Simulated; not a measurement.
Relative stability

The two ends of one reaction step of CH$_{4}$BBrFN, closed shell (PBE0-D4/def2-TZVP).

A:

B1  (0.023, -1.301, -0.243)
Br2  (1.081, -2.653, -1.134)
N3  (0.421, 0.025, -0.255)
C4  (-0.282, 1.123, 0.372)
H5  (1.270, 0.266, -0.737)
F6  (-1.088, -1.688, 0.374)
H7  (0.338, 1.610, 1.129)
H8  (-1.180, 0.745, 0.859)
H9  (-0.583, 1.873, -0.364)
(Å)

B:

| atom | x (Å) | y (Å) | z (Å) |
| --- | --- | --- | --- |
| B1 | -0.9682 | -1.3462 | 0.3492 |
| Br2 | 2.2926 | -0.9755 | -1.5695 |
| N3 | -0.5098 | -0.1966 | 0.2753 |
| C4 | -0.1930 | 1.1778 | 0.3278 |
| H5 | 1.0872 | -0.7682 | -0.7998 |
| F6 | -1.3966 | -2.5641 | 0.3928 |
| H7 | 0.7777 | 1.3370 | 0.8052 |
| H8 | -0.9460 | 1.7294 | 0.8962 |
| H9 | -0.1441 | 1.6061 | -0.6771 |

Computed with an electronic-structure code (basis: def2-TZVPP); correlated methods freeze the cores. Filled d shells of the heavier atoms are correlated. The def2 sets are not built for correlating such inner shells, so the correlated values are less sure here. B3LYP uses VWN-RPA correlation.

Problem. Which structure is lower at CCSD(T), and by how much? (Judge from chemistry; the value comes from the calculation.)

Solution. The calculation gives: A, by 59.65 kcal/mol (electronic energy, against the other). By their contacts, A is CH₄BBrFN ([CH3][NH][B]([F])[Br]) and B is a complex of CH₃BFN ([CH3][N][B][F]) + HBr.

All methods give the same order:

```
      method  E(B) − E(A) (kcal/mol)
       SPW92                   60.81
      PBE-D4                   56.88
     BLYP-D4                   52.30
   r2SCAN-D4                   60.39
      B97M-V                   59.15
     PBE0-D4                   60.98
    B3LYP-D4                   56.20
  r2SCAN0-D4                   62.88
    BHLYP-D4                   60.84
CAM-B3LYP-D4                   58.52
     wB97X-V                   61.73
     wB97M-V                   60.13
      B2PLYP                   57.20
    PBE-QIDH                   62.84
  RPA on PBE                   59.06
          HF                   62.19
         MP2                   59.08
        CCSD                   60.35
     CCSD(T)                   59.65
```

The T1 diagnostic stays at or below 0.010.

Labels in which every atom is bracketed show which atoms are joined, not bond orders.

For scale, one of the runs: CCSD(T)/def2-TZVPP, 228 basis functions, launched by `dft run in.yaml --threads 8 --pin off --events-out ev --progress --plain --max-ram 19148MiB`. The run took 47 s on 8 CPU threads of an Intel Xeon Platinum 8488C (shared host), with 4.3 GiB of host memory at its peak.
